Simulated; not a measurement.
Isoelectronic series with 6 electrons, all held in the configuration [He] 2s2 2p2, which need not be the ground one along the series. All-electron calculation, scalar-relativistic Kohn-Sham, PBE, spin-unpolarised, spherical densities, point nucleus. Program: a radial shooting solver on a logarithmic mesh with Libxc functionals. Total energies (hartree) and mean radii <r> (bohr):

ion,E (hartree),2p,2s,1s
Pu88+,-14879.6662,0.05007,0.05394,0.01317
No96+,-18143.5210,0.04526,0.04738,0.01154
Ds104+,-22018.5497,0.04112,0.04142,0.01005
Og112+,-26748.8385,0.03749,0.03581,0.008621

Run times: 4 timed runs behind this took 0.06 to 5.2 s of wall time each, on one thread of Arm Neoverse N1. The hosts were shared with other jobs.
